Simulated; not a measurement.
Values are calculated unless marked as measured or tabulated.
All-electron atom: Pu59+ in [Ar] 3d10 4s2 4p5. Level of theory: scalar-relativistic Kohn-Sham, LDA (Slater exchange, VWN5 correlation), spin-polarised, spherical densities, finite nucleus; open shells are filled with parallel spins first (spin-orbit coupling, left out, can overturn this in heavy ions); Fermi nuclear charge, rms radius 5.8948 fm (a radial shooting solver on a logarithmic mesh with Libxc functionals). Some entries of the table are withheld. Estimate them.

orbital  occ.  eigenvalue (hartree)  <r> (bohr)
1s up       1             -4613.747     0.01323
1s down     1             -4613.687     0.01323
2s up       1             -972.3011     0.05546
2s down     1             -972.2640     0.05546
2p up       3             -824.7650     0.05192
2p down     3             -824.7160     0.05192
3s up       1             -335.9525      0.1413
3s down     1             -335.9009      0.1413
3p up       3             -294.7662         (1)
3p down     3             -294.7091         (2)
3d up       5             -261.4259      0.1314
3d down     5             -261.3738      0.1314
4s up       1             -161.4735      0.2810
4s down     1             -161.2917      0.2810
4p up       3                   (3)      0.2941
4p down     2                   (4)      0.2942

Answer. 
(1) 3p up <r> (bohr): 0.1451
(2) 3p down <r> (bohr): 0.1451
(3) 4p up eigenvalue (hartree): -146.1428
(4) 4p down eigenvalue (hartree): -145.9607

Time and hardware: the calculation behind this took 0.18 s (wall time) on one thread (processor not recorded).
